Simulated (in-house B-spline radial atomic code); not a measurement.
## Relativistic contraction of the 7s shell in neutral atoms

Computed with a B-spline radial code for spherical atoms: non-relativistic Hartree-Fock (point nucleus) and Dirac-Hartree-Fock (finite nucleus), averages of the listed configurations; Dirac values are occupation-weighted means over j unless j is named.

```tsv
ion	configuration	<r>(7s) NR (bohr)	<r>(7s) Dirac (bohr)	contraction (%)
Lr	[Rn] 5f14 7s2 7p1	4.195	3.49	16.8
Rf	[Rn] 5f14 6d2 7s2	4.412	3.455	21.7
Db	[Rn] 5f14 6d3 7s2	4.261	3.278	23.1
Sg	[Rn] 5f14 6d4 7s2	4.135	3.129	24.3
Bh	[Rn] 5f14 6d5 7s2	4.027	2.998	25.6
Hs	[Rn] 5f14 6d6 7s2	3.933	2.881	26.8
Mt	[Rn] 5f14 6d7 7s2	3.849	2.774	27.9
Cn	[Rn] 5f14 6d10 7s2	3.644	?	?
Fl	[Rn] 5f14 6d10 7s2 7p2	3.011	2.202	26.9
Mc	[Rn] 5f14 6d10 7s2 7p3	2.819	?	?
Lv	[Rn] 5f14 6d10 7s2 7p4	2.663	1.997	25.0
Ts	[Rn] 5f14 6d10 7s2 7p5	2.533	1.913	24.5
Og	[Rn] 5f14 6d10 7s2 7p6	2.421	?	?
```

Task: What does relativity do to 7s in Cn?

Result: It contracts to 2.499 bohr, by 31.4 %.

Task: What does relativity do to 7s in Mc?

Result: It contracts to 2.092 bohr, by 25.8 %.

Task: What does relativity do to 7s in Og?

Result: It contracts to 1.837 bohr, by 24.1 %.

Task: Where among these is the contraction largest?

Result: At Cn.

Cost: 26 timed runs behind this took 0.12 to 3.8 s of wall time each (median 1.1 s), on one thread (processor not recorded).
